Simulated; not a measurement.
Numerical settings for neutral rutherfordium, [Rn] 5f14 6d2 7s2. All-electron calculation, Dirac Kohn-Sham, BLYP, spin-unpolarised, spherical densities, point nucleus; open shells fill j = l - 1/2 first. Program: a radial shooting solver on a logarithmic mesh with Libxc functionals. The defaults (mesh step 0.008 in ln r, mesh end at 40 bohr or more with all orbitals vanishing there, Anderson mixing 0.5 over 9 steps, residual threshold near 1e-9 with the energy settled to 1e-9 hartree or 1e-11 of itself, here a cap of 92 iterations) give E = -38780.588 hartree and 6d3/2 at -2.274 eV in 15 iterations. Run on one thread of a shared host, so times are rough (Arm Neoverse N1): 0.33 s of CPU time, 0.33 s wall, 15 iterations on 2728 mesh points. Changes against that run (0 stands for a change within the tolerance of the run):

setting                     iterations         converged  E (mhartree)  e(6d3/2) (meV)  CPU (s)
mesh step in ln r 0.12               4                no      diverged               -     0.02
mesh step in ln r 0.2                4                no      diverged               -     0.01
mesh step in ln r 0.005             15               yes             0               0     0.52
mesh end (bohr) 5                   15  level above zero          +223       +3.96e+03     0.24
mesh end (bohr) 1                   14  level above zero     +4.89e+05       +1.02e+06     0.38
residual threshold 0.01             11               yes             0         +0.0848     0.28
residual threshold 1e-16            92                no             0               0     0.86
mixing 1                            14               yes             0               0     0.31
linear mixing, mixing 0.8           92                no     +1.16e+05       -1.05e+04      3.7
linear mixing, mixing 0.05          92                no       +0.0916           -17.3      1.4
mixing history 3                    20               yes             0               0     0.37
iteration cap 3                      3                no          +119            -138      0.1

Settled on a wrong energy, with an occupied level pushed above zero by the early mesh end: mesh end (bohr) 5 (+0.223 hartree); mesh end (bohr) 1 (+489 hartree). Apart from these: no run marked as converged misses the energy by more than 1 mhartree. A mesh that ends early acts as a hard wall.
